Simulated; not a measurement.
Results of a calculation; reference values are marked as such.
Species: Pa5+. Configuration: [Rn].

Level of theory: Dirac Kohn-Sham, PBE, spin-unpolarised, spherical densities, finite nucleus; Fermi nuclear charge, rms radius 5.6995 fm (a radial shooting solver on a logarithmic mesh with Libxc functionals).

Energy parts (Ry):
part                        energy
total                  -54564.5383
kinetic                 66353.8746
electron-nucleus      -140035.2988
Hartree                 20050.8606
exchange-correlation     -933.9747

Orbitals (lengths in bohr, moments of r in powers of bohr; r(90%) holds 90 % of the orbital's charge):
orbital  occ.  eigenvalue (Ry)       <r^4>  r(90%)  small-component weight
1s1/2       2        -8282.112   2.080e-07  0.0257                1.24e-01
2s1/2       2        -1543.804  0.00002838  0.0909                2.92e-02
2p1/2       2        -1489.673  0.00001626  0.0788                2.93e-02
2p3/2       4        -1223.254  0.00003017  0.0922                2.49e-02
3s1/2       2        -391.2960    0.001010   0.221                1.00e-02
3p1/2       2        -366.3729   0.0008572   0.213                9.96e-03
3p3/2       4        -305.1727    0.001346   0.238                8.66e-03
3d3/2       4        -265.0096   0.0008546   0.213                8.56e-03
3d5/2       6        -252.5179   0.0009730   0.220                8.23e-03
4s1/2       2        -101.9950     0.02064   0.467                3.61e-03
4p1/2       2        -90.74278     0.02106   0.470                3.51e-03
4p3/2       4        -74.87480     0.03181   0.521                3.01e-03
4d3/2       4        -56.76357     0.03368   0.530                2.80e-03
4d5/2       6        -53.83516     0.03778   0.546                2.68e-03
4f5/2       6        -30.06387     0.04136   0.559                2.34e-03
4f7/2       8        -29.30861     0.04375   0.566                2.29e-03
5s1/2       2        -25.59884      0.3788   0.963                1.15e-03
5p1/2       2        -21.25691      0.4569    1.01                1.06e-03
5p3/2       4        -17.54286      0.6913    1.12                8.89e-04
5d3/2       4        -11.13561       1.172    1.28                7.05e-04
5d5/2       6        -10.57929       1.322    1.32                6.69e-04
6s1/2       2         -7.01332       7.728    2.05                3.04e-04
6p1/2       2         -5.67565       11.24    2.25                2.55e-04
6p3/2       4         -4.94765       16.84    2.49                2.12e-04

The highest occupied level is 6p3/2 at -67.316 eV. For comparison, the ionisation energy in NIST's Atomic Spectra Database is 72 eV (theoretical). In exact Kohn-Sham theory the highest level is minus the ionisation energy, but local and semilocal functionals leave it too shallow, through self-interaction and a potential that decays too fast; potentials with the right tail come closer. The density falls to 0.001 e/bohr^3 at r = 3.34 bohr. Summed over all electrons, <r^2> = 43.55 bohr^2, which gives a Langevin (diamagnetic) susceptibility term of -34.5 x 10^-6 cm^3/mol. The electron density at the nucleus is 5.723e+06 e/bohr^3.

Timing: the run behind this took 0.13 s (wall time) on one thread (processor not recorded).
